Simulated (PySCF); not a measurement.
Order these species by their calculated properties.

All species are isolated and taken at one optimised geometry, non-relativistic unless stated. Electronic properties by PySCF.

Dipoles, sizes and rotational constants follow the conformer. The torsions of the flexible species, by atom-mapped SMILES:
- `[CH2:1]=[C:2]([C:3]([CH3:4])=[O:5])[C:6]([NH2:7])=[O:8]`: C1–C2–C3–C4 0°, C1–C2–C6–N7 180°, H–N7–C6–C2 0°, H–N7–C6–C2 180°
- `[CH3:1][O:2][c:3]1[cH:4][cH:5][c:6]([NH2:7])[o:8]1`: C1–O2–C3–C4 180°, H–N7–C6–C5 160°, H–N7–C6–C5 31°
- `[CH2:1]=[CH:2][O:3]/[CH:4]=[CH:5]\[C:6]([NH2:7])=[O:8]`: C1–C2–O3–C4 180°, C2–O3–C4–C5 180°, C4–C5–C6–N7 -1°, H–N7–C6–C5 179°, H–N7–C6–C5 1°
- `[CH3:1][C@@H:2]([C:3]#[N:4])[C@@H:5]1[O:6][C@H:7]1[F:8]`: C1–C2–C5–O6 150°
- `[CH:1]#[C:2][C@H:3]([F:4])[C:5](=[O:6])[NH:7][CH3:8]`: C2–C3–C5–O6 -84°, C3–C5–N7–C8 180°
- `[CH3:1][SiH2:2][SiH2:3][CH:4]([CH3:5])[CH3:6]`: C1–Si2–Si3–C4 59°, Si2–Si3–C4–C5 180°
- `[CH3:1][C@@H:2]([SH:3])[CH2:4][C:5]([F:6])([F:7])[F:8]`: C1–C2–C4–C5 69°, C2–C4–C5–F6 -74°, H–S3–C2–C1 -61°

Question: Rank by lowest singlet excitation, highest first (TDDFT PBE0/def2-SVPD at GFN2-xTB geometries).
A. `C(=O)(/C=C\OC=C)N`
B. `C#C[C@H](F)C(=O)NC`
C. `C[SiH2][SiH2]C(C)C`
D. `COc1ccc(N)o1`
E. `FC1CC1`
F. `C[C@@H](C#N)[C@@H]1O[C@H]1F`
G. `C=C(C(C)=O)C(N)=O`

Answer: E (7.88 eV), F (7.77 eV), C (6.75 eV), B (5.54 eV), A (4.63 eV), D (4.43 eV), G (3.67 eV).

Q: By how much do the two ends of that ranking differ?

A: By 4.21 eV, between `FC1CC1` and `C=C(C(C)=O)C(N)=O`.

Question: Rank by dipole moment, highest first (PBE0/def2-SVPD at GFN2-xTB geometries).
A. `C[C@@H](S)CC(F)(F)F`
B. `C=C(C(C)=O)C(N)=O`
C. `C=CO/C=C\C(=O)N`
D. `C[SiH2][SiH2]C(C)C`
E. `C#C[C@H](F)C(=O)NC`
F. `COc1ccc(N)o1`
G. `C[C@@H](C#N)[C@@H]1O[C@H]1F`

Answer: C (5.32 D), G (4.32 D), B (3.03 D), E (2.62 D), F (2.20 D), A (1.61 D), D (1.05 D).

Q: Give the two extremes of that set in atomic units.

A: `C[SiH2][SiH2]C(C)C`: 0.41 au; `C=CO/C=C\C(N)=O`: 2.09 au.

Question: Rank by HOMO–LUMO gap, highest first (PBE0/def2-SVPD at GFN2-xTB geometries).
A. `C[C@@H](S)CC(F)(F)F`
B. `CC([SiH2][SiH2]C)C`
C. `C#C[C@H](F)C(=O)NC`
D. `O=C(/C=C\OC=C)N`
E. `C[C@@H](C#N)[C@@H]1O[C@H]1F`
F. `C=C(C(C)=O)C(N)=O`

Answer: E (9.17 eV), B (7.86 eV), C (7.29 eV), A (7.13 eV), D (6.10 eV), F (5.16 eV).

Question: Rank by lowest triplet excitation (Tamm–Dancoff), lowest first (TDA PBE0/def2-SVPD at GFN2-xTB geometries).
A. `C=C(C(C)=O)C(N)=O`
B. `FC1CC1`
C. `C=CO/C=C\C(N)=O`
D. `C[SiH2][SiH2]C(C)C`
E. `C[C@@H](C#N)[C@@H]1O[C@H]1F`
F. `CNC([C@@H](F)C#C)=O`

Answer: A (3.27 eV), C (3.69 eV), F (5.04 eV), D (6.04 eV), E (6.45 eV), B (7.64 eV).

Q: Give the two extremes of that set in kJ/mol.

A: `C=C(C(C)=O)C(N)=O`: 316 kJ/mol; `FC1CC1`: 737 kJ/mol.

Question: Rank by static isotropic polarisability, lowest first (PBE0/def2-SVPD at GFN2-xTB geometries).
A. `COc1ccc(N)o1`
B. `C[C@H](CC(F)(F)F)S`
C. `C[SiH2][SiH2]C(C)C`
D. `C#C[C@H](F)C(=O)NC`
E. `C[C@@H](C#N)[C@@H]1O[C@H]1F`
F. `NC(/C=C\OC=C)=O`
G. `FC1CC1`

Answer: G (35.4 au), E (64.4 au), D (70.2 au), B (72.9 au), A (74.7 au), F (83.1 au), C (107.6 au).

Question: Rank by HOMO energy, lowest first (PBE0/def2-SVPD at GFN2-xTB geometries).
A. `C=C(C(C)=O)C(N)=O`
B. `Nc1oc(cc1)OC`
C. `FC1CC1`
D. `C#C[C@H](F)C(=O)NC`
E. `C=CO/C=C\C(N)=O`
F. `O1[C@@H]([C@H](C#N)C)[C@@H]1F`

Answer: F (-9.10 eV), C (-8.25 eV), D (-7.70 eV), A (-7.55 eV), E (-7.11 eV), B (-4.98 eV).

Run times: 8 timed runs behind this (TDDFT PBE0/def2-SVPD; inputs of 9 to 20 atoms) needed 7.3 s to 2.3 min of wall time each (median 37 s), on one thread of various AMD EPYC, Arm Neoverse and Intel Xeon processors (where recorded). Some hosts were shared with other jobs.
